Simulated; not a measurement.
C11H10O3Ti⁺, that is TiCp2(CO3) with one electron fewer. Charge 1, multiplicity 2. Geometry r2SCAN-D4/def2-SVP, that of the neutral singlet.

```csv
atom,x (Å),y (Å),z (Å)
Ti1,0.164,-0.059,0.213
C2,-0.798,1.785,-1.003
C3,0.564,2.087,-0.760
C4,0.742,2.219,0.646
C5,-0.500,1.969,1.270
C6,-1.454,1.679,0.253
H7,-1.257,1.631,-1.979
H8,1.347,2.190,-1.514
H9,1.689,2.399,1.151
H10,-0.678,1.925,2.343
H11,-2.505,1.431,0.412
C12,-1.398,-1.181,-1.194
C13,-1.170,-2.025,-0.079
C14,0.187,-2.438,-0.110
C15,0.803,-1.845,-1.236
C16,-0.171,-1.058,-1.908
H17,-2.342,-0.700,-1.450
H18,-1.889,-2.271,0.703
H19,0.687,-3.035,0.652
H20,1.859,-1.920,-1.494
H21,-0.007,-0.472,-2.812
O22,1.992,-0.241,0.813
C23,1.587,-0.598,2.046
O24,2.307,-0.874,2.971
O25,0.242,-0.598,2.067
```

Single mean-field runs in def2-TZVP are fitted with def2-universal-jkfit.

**Question.** Estimate the α-spin orbital energies around the gap (eV) with PBE-D4/def2-TZVP, r2SCANh-D4/def2-TZVP, PBE0-D4/def2-TZVP.

**Answer.** 
| orbital | PBE-D4/def2-TZVP | r2SCANh-D4/def2-TZVP | PBE0-D4/def2-TZVP |
| --- | --- | --- | --- |
| HOMO−5 | -12.17 | -13.03 | -13.58 |
| HOMO−4 | -12.00 | -12.76 | -13.24 |
| HOMO−3 | -11.21 | -11.85 | -12.34 |
| HOMO−2 | -11.02 | -11.70 | -12.20 |
| HOMO−1 | -10.68 | -11.52 | -12.16 |
| HOMO | -10.66 | -11.39 | -11.81 |
| LUMO | -8.64 | -8.05 | -7.44 |
| LUMO+1 | -7.07 | -6.60 | -6.06 |
| LUMO+2 | -6.81 | -6.40 | -5.90 |
| LUMO+3 | -6.54 | -6.14 | -5.67 |
| LUMO+4 | -6.50 | -6.00 | -5.49 |
| LUMO+5 | -4.77 | -4.17 | -3.72 |
| β HOMO | -10.54 | -11.37 | -11.93 |
| β LUMO | -10.28 | -10.11 | -9.85 |

Wall-clock times with 25 atoms in the input: PBE-D4/def2-TZVP single point, 7 s; r2SCANh-D4/def2-TZVP single point, 9.5 s; PBE0-D4/def2-TZVP single point, 9.5 s. They ran on one NVIDIA H100 GPU, with 2 threads of AMD EPYC 7R13. Launch command: `dft run in.yaml --threads 2 --pin off --events-out ev --progress --plain --max-ram 32768MiB --backend cuda --devices 0, --max-vram 18GiB`. The times give a sense of scale, and aren't a controlled comparison. The hosts and some GPUs were shared, and the program was a development build.
